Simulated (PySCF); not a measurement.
Someone meant to run CAMB3LYP/aug-cc-pVDZ, TDA run with PySCF on hydrogen fluoride, charge +1, doublet, at a GFN2-xTB geometry (a state made from the parent by changing its charge; the spin is typed, not shown lowest).

Here is a job for PySCF.
```python
from pyscf import gto, scf, dft, tdscf

mol = gto.M(
    atom='''
F    -0.00000000   -0.00000000   -0.10443316
H     0.00000000    0.00000000    0.93989843
''',
    basis='aug-cc-pvdz',
    charge=1,
    spin=1,
    verbose=4,
)

mf = dft.UKS(mol)
mf.xc = 'camb3lyp'
mf.kernel()
td = mf.TDA()
td.nstates = 5
td.analyze()
td.kernel()
```

It wrote (shortened):

```
damping factor = 0
level_shift factor = 0
DIIS = <class 'pyscf.scf.diis.CDIIS'>
diis_start_cycle = 1
diis_space = 8
diis_damp = 0
SCF conv_tol = 1e-09
SCF conv_tol_grad = None
SCF max_cycles = 50
direct_scf = True
direct_scf_tol = 1e-13
number electrons alpha = 5  beta = 4
XC library pyscf.dft.libxc version 7.1.2
    S. Lehtola, C. Steigemann, M. J. T. Oliveira, and M. A. L. Marques,  SoftwareX 7, 1–5 (2018)
XC functionals = camb3lyp
    T. Yanai, D. P. Tew, and N. C. Handy,  Chem. Phys. Lett. 393, 51 (2004)
radial grids:
    Treutler-Ahlrichs [JCP 102, 346 (1995); DOI:10.1063/1.469408] (M4) radial grids

becke partition: Becke, JCP 88, 2547 (1988); DOI:10.1063/1.454033
pruning grids: <function nwchem_prune>
grids dens level: 3
symmetrized grids: False
atomic radii adjust function: <function treutler_atomic_radii_adjust>
small_rho_cutoff = 0
Set gradient conv threshold to 3.16228e-05
tot grids = 24072
init E= -100.239595824434

cycle= 1 E= -99.7885681414112  delta_E= 0.451  |g|= 0.361  |ddm|= 0.867
cycle= 2 E= -99.8201551218929  delta_E= -0.0316  |g|= 0.259  |ddm|= 0.324
cycle= 3 E= -99.8403929487495  delta_E= -0.0202  |g|= 0.0255  |ddm|= 0.136
cycle= 4 E= -99.8406428234401  delta_E= -0.00025  |g|= 0.00562  |ddm|= 0.0162
cycle= 5 E= -99.8406599012418  delta_E= -1.71e-05  |g|= 0.00129  |ddm|= 0.00469
cycle= 6 E= -99.840662217445  delta_E= -2.32e-06  |g|= 0.000325  |ddm|= 0.00222
cycle= 7 E= -99.840662400459  delta_E= -1.83e-07  |g|= 4.38e-05  |ddm|= 0.000772
cycle= 8 E= -99.8406624030358  delta_E= -2.58e-09  |g|= 3.43e-06  |ddm|= 9.55e-05
cycle= 9 E= -99.8406624030472  delta_E= -1.14e-11  |g|= 4.56e-07  |ddm|= 5.52e-06
Extra cycle  E= -99.8406624030477  delta_E= -5.4e-13  |g|= 3.12e-07  |ddm|= 8.52e-07
converged SCF energy = -99.8406624030477  <S^2> = 0.7519527  2S+1 = 2.0019518
Traceback (most recent call last):
  File "input.py", line 19, in <module>
  File "site-packages/pyscf/tdscf/uhf.py", line 573, in analyze
TypeError: unsupported operand type(s) for *: 'NoneType' and 'float'
```

### Question
Find the mistake and give the fix.

### Answer
td.analyze() was called ahead of td.kernel(). The run stops with an error: `TypeError: unsupported operand type(s) for *: 'NoneType' and 'float'`. Mend: kernel first.
```diff
 td.nstates = 5
+td.kernel()
 td.analyze()
-td.kernel()
```
The mended run converges to -99.84066 Eh.
